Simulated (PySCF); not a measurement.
Br3Ge, charge +1, singlet, geometry from GFN2-xTB (a state made from the parent by changing its charge), with bond 3-2 at 1.6 times its length; DF-HF/6-31G in PySCF.

Input for PySCF:
```python
from pyscf import gto, scf

mol = gto.M(
    atom='''
Br    2.15381486   -0.76656861    0.03488864
Ge    0.00000000    0.00000000    0.00000000
Br   -2.78566731   -2.37130922   -0.00487403
Br   -0.41277279    2.24863687   -0.03184237
''',
    basis='6-31g',
    charge=1,
    verbose=4,
)

mf = scf.RHF(mol)
mf = mf.density_fit(auxbasis='def2-universal-jkfit')
mf.kernel()
```

The log (banner, timings and long lists left out):

```
PySCF version 2.14.0

[INPUT] verbose = 4
[INPUT] num. atoms = 4
[INPUT] num. electrons = 136
[INPUT] charge = 1
[INPUT] spin (= nelec alpha-beta = 2S) = 0
[INPUT] symmetry False subgroup None
[INPUT] Mole.unit = angstrom
[INPUT] Symbol           X                Y                Z      unit          X                Y                Z       unit  Magmom
[INPUT]  1 Br     2.153814860000  -0.766568610000   0.034888640000 AA    4.070120208418  -1.448604728589   0.065929974459 Bohr   0.0
[INPUT]  2 Ge     0.000000000000   0.000000000000   0.000000000000 AA    0.000000000000   0.000000000000   0.000000000000 Bohr   0.0
[INPUT]  3 Br    -2.785667310000  -2.371309220000  -0.004874030000 AA   -5.264148290054  -4.481124982456  -0.009210581823 Bohr   0.0
[INPUT]  4 Br    -0.412772790000   2.248636870000  -0.031842370000 AA   -0.780027524773   4.249307837899  -0.060173358457 Bohr   0.0

nuclear repulsion = 1093.75263789853
number of shells = 44
number of NR pGTOs = 360
number of NR cGTOs = 108
basis = 6-31g
ecp = {}

******** <class 'pyscf.df.df_jk.DFRHF'> ********
method = DFRHF
initial guess = minao
damping factor = 0
level_shift factor = 0
DIIS = <class 'pyscf.scf.diis.CDIIS'>
diis_start_cycle = 1
diis_space = 8
diis_damp = 0
SCF conv_tol = 1e-09
SCF conv_tol_grad = None
SCF max_cycles = 50
direct_scf = False
Set gradient conv threshold to 3.16228e-05
Initial guess from minao.
******** <class 'pyscf.df.df.DF'> ********
auxbasis = def2-universal-jkfit
init E= -9787.22907638373
  HOMO = -0.403681270233641  LUMO = -0.241884590630504  gap/eV = 4.40271
cycle= 1 E= -9790.51648178623  delta_E= -3.29  |g|= 0.627  |ddm|= 2.36
  HOMO = -0.387784127136059  LUMO = -0.38380904726415  gap/eV = 0.10817
cycle= 2 E= -9788.9286427852  delta_E= 1.59  |g|= 1.48  |ddm|= 4.13
  HOMO = -0.548736877113959  LUMO = -0.407649583527078  gap/eV = 3.83918
cycle= 3 E= -9790.71349989325  delta_E= -1.78  |g|= 0.314  |ddm|= 3.68
  HOMO = -0.498218838032926  LUMO = -0.369222024638882  gap/eV = 3.51018
cycle= 4 E= -9790.78955451571  delta_E= -0.0761  |g|= 0.128  |ddm|= 0.69
  HOMO = -0.538049394995416  LUMO = -0.346608238663386  gap/eV = 5.20938
cycle= 5 E= -9790.80966209829  delta_E= -0.0201  |g|= 0.0558  |ddm|= 0.401
  HOMO = -0.543525898857185  LUMO = -0.342310803761292  gap/eV = 5.47534
cycle= 6 E= -9790.81431693778  delta_E= -0.00465  |g|= 0.0497  |ddm|= 0.261
  HOMO = -0.543155928043968  LUMO = -0.342856629120902  gap/eV = 5.45042
cycle= 7 E= -9790.81556525663  delta_E= -0.00125  |g|= 0.0343  |ddm|= 0.184
  HOMO = -0.544593575084429  LUMO = -0.342890642104474  gap/eV = 5.48862
cycle= 8 E= -9790.81602514435  delta_E= -0.00046  |g|= 0.0118  |ddm|= 0.0591
  HOMO = -0.546905405014609  LUMO = -0.342243569313055  gap/eV = 5.56913
cycle= 9 E= -9790.81610467706  delta_E= -7.95e-05  |g|= 0.00293  |ddm|= 0.0351
  HOMO = -0.547258222701685  LUMO = -0.341218838509353  gap/eV = 5.60662
cycle= 10 E= -9790.81611036863  delta_E= -5.69e-06  |g|= 0.00078  |ddm|= 0.00769
  HOMO = -0.547037002559012  LUMO = -0.341375147441446  gap/eV = 5.59634
cycle= 11 E= -9790.8161109707  delta_E= -6.02e-07  |g|= 0.000171  |ddm|= 0.00349
  HOMO = -0.547057293205041  LUMO = -0.341347576890328  gap/eV = 5.59765
cycle= 12 E= -9790.81611102624  delta_E= -5.55e-08  |g|= 5.42e-05  |ddm|= 0.00102
  HOMO = -0.547069960500944  LUMO = -0.341333398129279  gap/eV = 5.59838
cycle= 13 E= -9790.81611103149  delta_E= -5.26e-09  |g|= 1.58e-05  |ddm|= 0.000339
  HOMO = -0.547071316795673  LUMO = -0.341335894402491  gap/eV = 5.59835
cycle= 14 E= -9790.81611103175  delta_E= -2.58e-10  |g|= 7.31e-06  |ddm|= 6.04e-05
  HOMO = -0.547071404911587  LUMO = -0.341336190554739  gap/eV = 5.59834
Extra cycle  E= -9790.81611103178  delta_E= -2.91e-11  |g|= 4.21e-06  |ddm|= 2.3e-05
converged SCF energy = -9790.81611103178
```
